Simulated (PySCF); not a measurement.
**Ions at one geometry of [No(PH3)]2+**

PySCF 2.14.0, RKS PBE0, No Stuttgart RSC 1997 with ECP60, P def2-SVP, H def2-SVP; non-relativistic Hamiltonian with scalar-relativistic core potentials where named; density fitting; no spin-orbit coupling; singlets restricted, open shells unrestricted. The geometry is relaxed for charge +2, singlet, vacuum:

```xyz
5

No    0.0000    0.0000   -0.2034
P     0.0000    0.0000    2.7247
H     1.2819    0.0000    3.3305
H    -0.6409    1.1101    3.3305
H    -0.6409   -1.1101    3.3305
```

Energies count from the relaxed state; an electron taken off or put on is at rest in vacuum. Charges and spins are Mulliken's.

```
                     state  energy (eV)  spin squared  charge on No1 (e)  spin on No1 (e)  dipole about the centre of mass (D)
charge +2, singlet, vacuum         0.00          0.00               1.65             0.00                                 3.38
charge +1, doublet, vacuum       -10.81          0.75               0.81             0.96                                 3.15
```

What does the state charge +3, doublet, vacuum give?

energy (eV) 20.72, spin squared 0.75, charge on No1 (e) 1.92, spin on No1 (e) 0.15, dipole about the centre of mass (D) 11.85.

With an electron taken off (doublet) the charges change, summed by element, by No +0.27 e, P +0.38 e, H +0.35 e. The vertical ionisation energy is 20.72 eV, against −ε(HOMO) = 18.34 eV of the relaxed state. The level lies 2.4 eV too high, as is usual for semilocal functionals and global hybrids, which keep a self-interaction error.

With an electron put on (doublet) the charges change, summed by element, by No -0.83 e, P +0.03 e, H -0.20 e. The vertical electron affinity is 10.81 eV, against −ε(LUMO) = 12.62 eV of the relaxed state.

Open shells may have lower solutions than those found.

No other spin state of this charge was computed.

Time and hardware: 5 timed runs behind this (inputs of 5 atoms) took 2.8 to 42 s of wall time each (median 14 s), on 2 threads of Intel Xeon 6975P-C (Granite Rapids). The hosts were shared with other jobs, which can slow a run.
